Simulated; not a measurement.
```yaml
crystal:
  periodic: [false, false, false]
  atoms:
    - {symbol: Sn, position_ang: [0.795593, -0.402979, 2.322407]}
    - {symbol: Ge, position_ang: [1.531399, -1.703572, -0.138403]}
    - {symbol: Ge, position_ang: [1.015344, 0.935445, -0.203165]}
    - {symbol: Ge, position_ang: [-1.124362, 1.497322, 1.326811]}
    - {symbol: Ge, position_ang: [-1.025878, -0.930076, 0.172366]}
    - {symbol: Ge, position_ang: [0.209397, -0.668780, -2.184347]}
    - {symbol: Ge, position_ang: [-1.401493, 1.272650, -1.295648]}
basis:
  gaussian: {orbitals: def2-TZVP, initial_orbitals: start.molden}
hamiltonian: {xc: {name: wB97M-V}}
scf: {omitted_lower_state_checks: [starts]}
output: {orbitals: {seedname: orbitals}}
```

The file start.molden holds the orbitals of an earlier run on this structure, at another level or in another basis.

```sh
$ dft run in.yaml --threads 4 --pin off --events-out ev --progress --plain --max-ram 4787MiB
```

Question: Does this run fit into the memory that it is given?

Answer: No. It has 338 basis functions, and the program plans for 7 GiB where 5 GiB are given.

The wB97M-V/def2-TZVP single point behind this (7 atoms in its input) lasted 9.5 s of wall time on 4 threads of Arm Neoverse V1. The host was shared with other jobs. The program was a development build.
